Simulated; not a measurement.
All-electron atom: the iridium ion Ir3+ in [Xe] 4f14 5d6 (the NIST ground configuration).

Method: Dirac Kohn-Sham, PBE, spin-unpolarised, spherical densities, finite nucleus; open shells fill j = l - 1/2 first; Fermi nuclear charge, rms radius 5.4032 fm; computed with a radial shooting solver on a logarithmic mesh with Libxc functionals.

Energy parts (hartree):
| part | energy |
|---|---|
| total | -17852.5020 |
| kinetic | 20332.6654 |
| electron-nucleus | -44711.3524 |
| Hartree | 6874.1289 |
| exchange-correlation | -347.9439 |

Orbitals (lengths in bohr, moments of r in powers of bohr; <r^-3> diverges for s and p1/2):
| orbital | occ. | eigenvalue (hartree) | <r^-3> | small-component weight |
|---|---|---|---|---|
| 1s1/2 | 2 | -2793.481 | - | 8.50e-02 |
| 2s1/2 | 2 | -489.2873 | - | 1.94e-02 |
| 2p1/2 | 2 | -468.8757 | - | 1.95e-02 |
| 2p3/2 | 4 | -409.0667 | 18750 | 1.74e-02 |
| 3s1/2 | 2 | -115.3144 | - | 6.44e-03 |
| 3p1/2 | 2 | -106.1399 | - | 6.39e-03 |
| 3p3/2 | 4 | -93.04428 | 4312 | 5.79e-03 |
| 3d3/2 | 4 | -77.67860 | 750.2 | 5.68e-03 |
| 3d5/2 | 6 | -74.84845 | 628.7 | 5.52e-03 |
| 4s1/2 | 2 | -25.50385 | - | 2.16e-03 |
| 4p1/2 | 2 | -21.62701 | - | 2.06e-03 |
| 4p3/2 | 4 | -18.52985 | 1022 | 1.84e-03 |
| 4d3/2 | 4 | -12.16408 | 158.0 | 1.64e-03 |
| 4d5/2 | 6 | -11.58908 | 129.5 | 1.58e-03 |
| 5s1/2 | 2 | -4.73588 | - | 5.21e-04 |
| 5p1/2 | 2 | -3.51472 | - | 4.41e-04 |
| 4f5/2 | 6 | -3.49407 | 25.74 | 1.20e-03 |
| 4f7/2 | 8 | -3.37937 | 24.49 | 1.17e-03 |
| 5p3/2 | 4 | -3.01062 | 163.7 | 3.77e-04 |
| 5d3/2 | 4 | -1.37849 | 14.95 | 2.16e-04 |
| 5d5/2 | 2 | -1.32547 | 11.99 | 2.04e-04 |
| 6s1/2 | 0 | -1.15007 | - | 9.59e-05 |
| 6p1/2 | 0 | -0.87834 | - | 7.22e-05 |
| 6p3/2 | 0 | -0.81031 | 22.68 | 6.43e-05 |

The highest occupied level is 5d5/2 at -36.068 eV. Summed over all electrons, <r^2> = 37.23 bohr^2, which gives a Langevin (diamagnetic) susceptibility term of -29.5 x 10^-6 cm^3/mol. The density falls to 0.001 e/bohr^3 at r = 3.37 bohr. For comparison, the ionisation energy in NIST's Atomic Spectra Database is 40 eV (theoretical). In exact Kohn-Sham theory the highest level is minus the ionisation energy, but local and semilocal functionals leave it too shallow, through self-interaction and a potential that decays too fast; potentials with the right tail come closer. The electron density at the nucleus is 1.821e+06 e/bohr^3.

Beside tabulated values, note that spin-unpolarised runs miss the spin-polarisation part of the exchange energy of open shells.

Cost: the calculation behind this took 0.19 s on one thread of Intel Xeon Platinum 8375C. The host was shared with other jobs.
